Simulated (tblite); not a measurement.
Species: C5H10SSi.
Z-matrix (Å and degrees, GFN2-xTB geometry), rows numbered from 1:
```
C 
C   1  1.4927
C   2  1.3274  1  124.66
C   3  1.4967  2  124.75  1   179.86
C   4  1.5365  3  111.25  2    63.06
Si  5  1.8986  4  110.70  3   -63.55
S   2  1.7845  1  113.33  3   178.77
H   1  1.0895  2  110.03  3   118.25
H   1  1.0889  2  109.84  3  -123.58
H   1  1.0875  2  110.86  3    -2.68
H   3  1.0815  2  118.19  1    -1.66
H   4  1.0953  3  109.41  2   -57.01
H   4  1.0915  3  109.60  2  -175.17
H   5  1.0913  4  108.91  3    58.35
H   5  1.0901  4  109.23  3   174.62
H   6  1.4567  5  113.37  4   -96.85
H   6  1.4611  5  111.54  4   134.49
```

Level: GFN2-xTB in tblite, geometry and Hessian alike; calculated harmonic values, unscaled, isolated species. Errors from tens to a few hundred cm⁻¹ against measured bands are possible. Modes of hydrogen on silicon can be 10 to 20 % off. One conformer, not necessarily the lowest.

Harmonic wavenumbers (cm⁻¹): 45.7, 121.7, 140.6, 225.4, 271.5, 312.8, 373.4, 441.8, 466.1, 511.0, 545.9, 579.3, 618.2, 673.3, 729.3, 759.9, 773.7, 809.6, 915.8, 983.6, 1018.3, 1029.9, 1090.5, 1120.4, 1151.8, 1190.3, 1278.8, 1285.7, 1328.1, 1398.1, 1462.9, 1474.0, 1478.2, 1489.5, 1698.8, 2277.4, 2319.9, 2932.0, 2973.7, 2979.2, 2991.5, 3004.6, 3023.0, 3032.2, 3055.7.

A = 2572, B = 1675, C = 1150 MHz; mass 130.027 u (most abundant isotopes); point group C1, symmetry number 1.

**Question.** What is the zero-point energy?

**Answer.** ½Σν̃ = 29192 cm⁻¹ = 83.46 kcal/mol.

**Question.** What is S at 400 K and 1 bar for an ideal gas of classical rigid rotors and harmonic oscillators?

**Answer.** Translation 41.99, rotation 29.44, vibration 31.70: S = 103.1 cal/(mol K).

**Question.** And Cp and H(400 K) − H(0)?

**Answer.** Cp = 43.89 cal/(mol K), of which vibrations give 35.95 (their classical limit is 45 R = 89.4); H(400 K) − H(0) = 10.13 kcal/mol without the zero-point energy, 6.95 from vibrations.

**Question.** Blend soft modes into free rotors: weight 1/[1 + (100 cm⁻¹/ν̃)⁴] for the oscillator and the rest for a rotor with moment μB/(μ + B), μ = h/(8π²ν), B = 10⁻⁴⁴ kg m². What vibrational entropy results?

**Answer.** 29.79 cal/(mol K) in place of 31.70, which changes −T·S at 400 K by +0.76 kcal/mol.

**Question.** What must be added to the electronic energy to get the Gibbs energy at 400 K and 1 bar?

**Answer.** ZPE + [H(400 K) − H(0)] − T·S = 83.46 + 10.13 − 41.25 = 52.34 kcal/mol.

**Question.** How do the functions run with temperature in this model?

**Answer.** 
```csv
T (K),S (cal/(mol K)),Cp (cal/(mol K)),H − H(0) (kcal/mol),G − H(0) (kcal/mol),ln q(vib)
50,57.0,11.2,0.46,-2.38,0.36
100,66.1,15.5,1.13,-5.47,1.14
298.15,91.6,34.8,6.11,-21.20,5.01
373.15,100.2,41.6,8.98,-28.39,6.62
500,113.7,51.4,14.90,-41.97,9.41
750,137.3,64.9,29.56,-73.44,14.82
1000,157.3,73.7,46.95,-110.33,19.91
```

q(vib) and H(0) count from the zero-point level.

**Question.** Which modes carry the vibrational entropy at 400 K?

**Answer.** 45.7 cm⁻¹: 5.58; 121.7 cm⁻¹: 3.64; 140.6 cm⁻¹: 3.36; 225.4 cm⁻¹: 2.46; 271.5 cm⁻¹: 2.11; 312.8 cm⁻¹: 1.85 cal/(mol K); the other 39 give 12.69 together.

Hindered rotation and anharmonicity are outside this model. Other conformers, if any are populated, would add a mixing term that is left out. The structure is chiral; the term R ln 2 for an equal mix with its mirror image is left out.

Run time: the GFN2-xTB harmonic vibrations run behind this (17 atoms in its input) needed 1.1 s of wall time on one thread of Arm Neoverse N1. The host was shared, so the time is rough.
